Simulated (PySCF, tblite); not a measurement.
Isomers of C5H13FN2Si, one GFN2-xTB conformer each. Single-point energies are computed at PBE0/pcSseg-1 (PySCF, gas phase, no added dispersion term), electronic only.

| SMILES | GFN2-xTB relative energy (kcal/mol) |
| --- | --- |
| NC[C@@H]1CC[C@@H]1N[SiH2]F | 13.4 |
| N[Si@H](F)NCC1CCC1 | 0.0 |
| C[C@]1(CCF)CN[SiH2]N1 | 23.2 |
| CC[Si@@H]1NC[C@H](CF)N1 | 34.8 |

Conformers: `[NH2:1][CH2:2][C@@H:3]1[CH2:4][CH2:5][C@@H:6]1[NH:7][SiH2:8][F:9]` with H–N1–C2–C3 177° and -64°, N1–C2–C3–C4 54°, C5–C6–N7–Si8 93°, C6–N7–Si8–F9 48°, C2–C3–C4–C5 -108°, C3–C4–C5–C6 -10°, C4–C5–C6–N7 131°, C2–C3–C6–C5 108°; `[NH2:1][Si@H:2]([F:3])[NH:4][CH2:5][CH:6]1[CH2:7][CH2:8][CH2:9]1` with H–N1–Si2–F3 178° and -42°, N1–Si2–N4–C5 -67°, Si2–N4–C5–C6 88°, N4–C5–C6–C7 177°, C5–C6–C7–C8 -130°, C6–C7–C8–C9 10°, C7–C8–C9–C6 -10°, C5–C6–C9–C8 130°; `[CH3:1][C@:2]1([CH2:3][CH2:4][F:5])[CH2:6][NH:7][SiH2:8][NH:9]1` with C1–C2–C3–C4 -172°, C2–C3–C4–F5 88°, C1–C2–C6–N7 -143°, C2–C6–N7–Si8 27°, C6–N7–Si8–N9 -17°, N7–Si8–N9–C2 1°; `[CH3:1][CH2:2][Si@@H:3]1[NH:4][CH2:5][C@H:6]([CH2:7][F:8])[NH:9]1` with C1–C2–Si3–N4 -178°, C5–C6–C7–F8 63°, C2–Si3–N4–C5 -115°, Si3–N4–C5–C6 -21°, N4–C5–C6–C7 156°, C5–C6–N9–Si3 -35°.

Q: What does PBE0/pcSseg-1 give for the same structures?

A: 
```csv
SMILES,PBE0/pcSseg-1 E (Eh),PBE0/pcSseg-1 (kcal/mol),GFN2-xTB (kcal/mol),point group
N[Si@H](F)NCC1CCC1,-696.64659,0.0,0.0,C1
NC[C@@H]1CC[C@@H]1N[SiH2]F,-696.60934,23.4,13.4,C1
CC[Si@@H]1NC[C@H](CF)N1,-696.59977,29.4,34.8,C1
C[C@]1(CCF)CN[SiH2]N1,-696.58783,36.9,23.2,C1
```

Both levels put the same isomer lowest; measured from each level's own lowest isomer, the values differ by up to 13.7 kcal/mol (C[C@]1(CCF)CN[SiH2]N1: 23.2 against 36.9). As drawn, the lowest has a four-membered ring and an Si–F bond, which the highest lacks.

Q: Which frontier levels, dipoles and rotational constants go with these structures?

A: 
```tsv
SMILES	HOMO (eV, PBE0/pcSseg-1)	LUMO (eV)	dipole (D)	A, B, C (MHz)
N[Si@H](F)NCC1CCC1	-6.81	0.80	2.70	3190, 591.8, 576.4
NC[C@@H]1CC[C@@H]1N[SiH2]F	-6.51	0.97	3.98	2361, 786.1, 698.2
CC[Si@@H]1NC[C@H](CF)N1	-6.47	0.95	1.82	3137, 675.0, 596.6
C[C@]1(CCF)CN[SiH2]N1	-6.34	0.64	1.63	1720, 1212, 945.2
```

Q: What happens when harmonic zero-point energies from GFN2-xTB frequencies are added?

A: 
```csv
SMILES,ZPE (kcal/mol),electronic (kcal/mol),with ZPE (kcal/mol)
N[Si@H](F)NCC1CCC1,113.7,0.0,0.0
NC[C@@H]1CC[C@@H]1N[SiH2]F,113.0,23.4,22.7
CC[Si@@H]1NC[C@H](CF)N1,113.6,29.4,29.2
C[C@]1(CCF)CN[SiH2]N1,112.1,36.9,35.3
```

The zero-point energies span 1.6 kcal/mol. The order is unchanged.

Wall time of the runs with 22 atoms in the input: PBE0/pcSseg-1 NMR shielding in PySCF (4 runs), 54 s to 1.9 min each. They ran on one thread of various Arm Neoverse and Intel Xeon processors. The hosts were shared with other jobs, which can slow a run.
